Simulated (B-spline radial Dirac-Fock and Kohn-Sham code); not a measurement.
# X-ray emission lines of No³⁺

System: nobelium as No³⁺ in the configuration 1s2 2s2 2p6 3s2 3p6 3d10 4s2 4p6 4d10 4f14 5s2 5p6 5d10 5f12 6s2 6p6 6d1 (an excited configuration).

Method: Dirac-Fock (average of configuration) total-energy differences with a finite nucleus, the Breit interaction including its frequency dependence, and self-energy and vacuum-polarisation corrections. Computed with an atomic code on a B-spline grid. A line energy is the difference of two single-hole energies; the list is a selection of electric-dipole transitions between resolved j subshells. Correlation and solid-state effects are left out.

```
 line  energy (eV)  wavelength (Å)
 K-N3     147725.1        0.083929
 K-N2     147303.6        0.084169
 K-M3     143486.6        0.086408
 K-M2     141959.9        0.087337
 K-L3     127348.9        0.097358
 K-L2     120943.3         0.10251
L1-O3      28934.5         0.42850
L2-O4      28090.4         0.44138
L1-N3      27756.7         0.44668
L1-N2      27335.2         0.45357
L2-N4      27106.7         0.45739
L2-N1      26152.2         0.47409
L1-M3      23518.3         0.52718
L2-M4      23224.8         0.53384
L1-M2      21991.6         0.56378
L3-O5      21701.3         0.57132
L3-O1      21356.3         0.58055
L3-N5      20775.1         0.59679
L3-N4      20701.1         0.59893
L2-M1      20571.1         0.60271
L3-N1      19746.6         0.62788
L3-M5      17104.8         0.72485
L3-M4      16819.3         0.73716
L3-M1      14165.6         0.87525
M3-N5       4637.3          2.6736
M5-N3       3271.4          3.7899
M4-N2       3135.4          3.9543
```
